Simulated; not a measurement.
Reaction (redistribution): `CO[Si](C)(O)Cl` + `[SiH3][Al]1[CH2]C[O]1` → `C[Si](O)([SiH3])Cl` + `C[O][Al]1[CH2]C[O]1`

Program: an electronic-structure code. Geometries: PBE0-D4/def2-TZVP. ΔE: electronic, gas phase. CBS: MP2 limit from def2 TZ/QZ plus the TZ coupled-cluster correction, frozen cores. Each species was taken in one conformer, which may not be the lowest.

`CO[Si](C)(O)Cl`:

```xyz
13

C    -1.238   -0.105   -1.623
O    -0.654    0.749   -0.665
Si    0.031    0.302    0.742
C     1.630   -0.593    0.555
O     0.296    1.643    1.622
Cl   -1.319   -0.934    1.709
H    -2.007   -0.739   -1.172
H    -0.485   -0.745   -2.096
H    -1.698    0.515   -2.394
H     2.027   -0.874    1.533
H     1.500   -1.503   -0.033
H     2.361    0.046    0.054
H    -0.443    2.236    1.769
```

`[SiH3][Al]1[CH2]C[O]1`:

```xyz
12

Si   -2.264    1.235   -0.868
Al   -0.238    0.052   -0.158
C     1.294   -0.053    1.052
C     1.563   -1.316    0.204
O     0.492   -1.386   -0.763
H    -1.936    2.632   -1.270
H    -2.927    0.562   -2.018
H    -3.241    1.311    0.255
H     1.107   -0.257    2.107
H     2.070    0.709    0.975
H     1.558   -2.228    0.809
H     2.519   -1.261   -0.326
```

`C[Si](O)([SiH3])Cl`:

Cartesian coordinates in Å:
```
C -0.257 -1.664 0.450
Si -0.478 0.172 0.267
O -1.790 0.554 -0.644
Si 1.338 1.286 -0.697
Cl -0.738 0.925 2.185
H 0.626 -1.887 1.054
H -1.125 -2.111 0.942
H -0.134 -2.132 -0.531
H -2.657 0.293 -0.326
H 1.569 0.802 -2.086
H 2.558 1.010 0.108
H 1.088 2.750 -0.722
```

`C[O][Al]1[CH2]C[O]1`:

Cartesian coordinates in Å:
```
C -1.854 -0.730 2.136
O -1.296 0.034 1.110
Al -0.070 0.105 -0.013
C 0.697 1.174 -1.438
C 1.680 -0.020 -1.454
O 1.236 -0.932 -0.422
H -2.886 -0.996 1.887
H -1.869 -0.154 3.067
H -1.296 -1.655 2.315
H 0.125 1.294 -2.357
H 1.157 2.127 -1.178
H 2.705 0.294 -1.235
H 1.672 -0.541 -2.417
```

| level | ΔE (kJ/mol) |
| --- | --- |
| HF/def2-TZVPP | 2.7 |
| HF/CBS(def2) | 2.9 |

Q: What does CCSD(T)/CBS give? (Estimate.)

A: Computed: +0.3 kJ/mol. The listed levels differ from it by 2.4, 2.6 kJ/mol.

Largest T1 diagnostic among the species: 0.014.

CCSD(T)/CBS has its own doubt, a few kJ/mol and more with outer-core shells, so smaller differences from it don't rank the levels.

Wall times of runs on species here (12 to 13 atoms): PBE0-D4/def2-TZVPP single point (4 runs), 3.6 to 5.5 s each on 2 to 4 threads, plus one NVIDIA H100 GPU for one of the runs; PBE0-D4/def2-TZVP relaxation (4 runs), 44 s to 2 min each on 2 to 4 threads, plus one NVIDIA H100 GPU for one of the runs; PBE0-D4/def2-TZVP vibrational analysis, 3.6 min on 4 threads; CCSD(T)/def2-TZVPP single point (4 runs), 8.5 s to 6.6 min each on 2 to 4 threads, plus one NVIDIA H100 GPU for one of the runs. They ran on various AMD EPYC, Arm Neoverse and Intel Xeon processors. The hosts and some GPUs were shared, so the times are rough. The program was a development build.
